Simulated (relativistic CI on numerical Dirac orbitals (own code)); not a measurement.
Po IV: what numerical and physical settings do to a radial Dirac CI calculation

Reference input:

```
atom Po  Z=84  charge=3  electrons=81
nucleus A=209  rms_radius_fm=5.5628
hamiltonian dirac-coulomb  breit=on  qed=on  c_scale=1
orbitals kli  potential=per-configuration
slater_scale 1
correlation none
mixing on
grid step=0.0125 r_max=80.9
scf mixing=0.4 start=green max_iterations=150 tolerance=2e-08 node_fill=0.05
configurations
  [Xe] 4f14 5d10 6s2 6p
  [Xe] 4f14 5d10 6s 6p2
  [Xe] 4f14 5d10 6s2 6d
  [Xe] 4f14 5d10 6p3
  [Xe] 4f14 5d10 6s2 7s
end
```

Computed lowest total energy -22183.45998 Ha, first excitation 27628.8 cm⁻¹, 60 SCF steps. Runs with settings changed; * marks those that are bad on purpose:

```tsv
Changed	Outcome	Lowest level	ΔE (Ha)	First excitation (cm⁻¹)	SCF steps	Message
Slater scale 0.6	converged	6s²6p ²P°1/2	0.00743	28280.2	60	
grid step 0.04	converged	6s²6p ²P°1/2	0.000885	27628.7	60	
node fill of the KLI weights 50 *	converged	6s²6p ²P°1/2	1.59	33894.9	65
```

With so few configurations and no correlation, terms lie too far apart (by 10 to 50 % near neutrality), their order can be wrong, and levels of other configurations are missing.
